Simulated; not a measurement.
Ionisation ladder of lawrencium, from Lr I to Lr XXII. Each ion is in the ground configuration listed by NIST, and IE = E(next ion) - E(this ion). Calculated with a radial shooting solver on a logarithmic mesh with Libxc functionals: scalar-relativistic Kohn-Sham, PBE, spin-polarised, spherical densities, finite nucleus; open shells are filled with parallel spins first (spin-orbit coupling, left out, can overturn this in heavy ions); Fermi nuclear charge, rms radius 5.95 fm (estimated from 0.836 A^(1/3) + 0.57 fm).

species       configuration  E (hartree)  IE, Delta-SCF (eV)  -e(HOMO) (eV)     HOMO  <r> HOMO (bohr)  IE, NIST (eV)       kind  error (eV)
Lr I      [Rn] 5f14 7s2 7p1  -37491.9845               4.009          2.120    7p up             5.14           4.96       exp.      -0.951
Lr II         [Rn] 5f14 7s2  -37491.8372              14.570         11.441       7s             3.18          14.54     theory      +0.030
Lr III        [Rn] 5f14 7s1  -37491.3017              22.053         18.621    7s up             2.98          21.80     theory      +0.253
Lr IV             [Rn] 5f14  -37490.4913              46.145         37.579       5f            0.982           43.6  semi-emp.      +2.545
Lr V              [Rn] 5f13  -37488.7955              64.028         54.829  5f down            0.952             56     theory      +8.028
Lr VI             [Rn] 5f12  -37486.4425              83.064         73.317  5f down            0.927             80     theory      +3.064
Lr VII            [Rn] 5f11  -37483.3900              103.12         92.886  5f down            0.905             96     theory        +7.1
Lr VIII           [Rn] 5f10  -37479.6004              124.10         113.42  5f down            0.885            121     theory        +3.1
Lr IX              [Rn] 5f9  -37475.0400              145.91         134.84  5f down            0.867            143     theory        +2.9
Lr X               [Rn] 5f8  -37469.6777              168.51         156.60  6p down             1.28            165     theory        +3.5
Lr XI              [Rn] 5f7  -37463.4852              197.97         175.70  6p down             1.26            197     theory        +1.0
Lr XII             [Rn] 5f6  -37456.2100              222.49         195.90  6p down             1.23            216     theory        +6.5
Lr XIII            [Rn] 5f5  -37448.0338              247.68         216.63  6p down             1.21            244     theory        +3.7
Lr XIV             [Rn] 5f4  -37438.9317              170.35         237.88  6p down             1.19            269     theory       -98.6
Lr XV          [Hg] 5f8 6p1  -37432.6713              258.58         249.69    6p up             1.20            290     theory       -31.4
Lr XVI             [Hg] 5f8  -37423.1686              291.67         278.78  5f down            0.806            322     theory       -30.3
Lr XVII            [Hg] 5f7  -37412.4499              325.03         311.58    5f up            0.791            344     theory       -19.0
Lr XVIII           [Hg] 5f6  -37400.5051              352.46         338.71    5f up            0.779            374     theory       -21.5
Lr XIX             [Hg] 5f5  -37387.5525              380.47         366.45    5f up            0.768            403     theory       -22.5
Lr XX              [Hg] 5f4  -37373.5705              409.05         394.75    5f up            0.757            431     theory       -22.0
Lr XXI             [Hg] 5f3  -37358.5384              438.17         423.62    5f up            0.746            459     theory       -20.8
Lr XXII            [Hg] 5f2  -37342.4360              467.81         453.02    5f up            0.736            487     theory       -19.2

Reference values: NIST Atomic Spectra Database (exp. = measured, semi-emp. = semi-empirical, theory = theoretical value adopted there). The ionisation energy per charge of the ion left behind rises most, in proportion, at Lr II ([Rn] 5f14 7s2), from 4.009 to 7.285 eV. Open shells are spherical and high-spin; term and fine-structure splittings are not resolved. Spin-orbit splitting is averaged out at the scalar-relativistic level. Where the value falls from one ion to the next, the NIST configurations are not the lowest of this model.

Run times: 23 timed runs behind this took 0.32 to 4.7 s of wall time each (median 0.35 s), on one thread (processor not recorded).
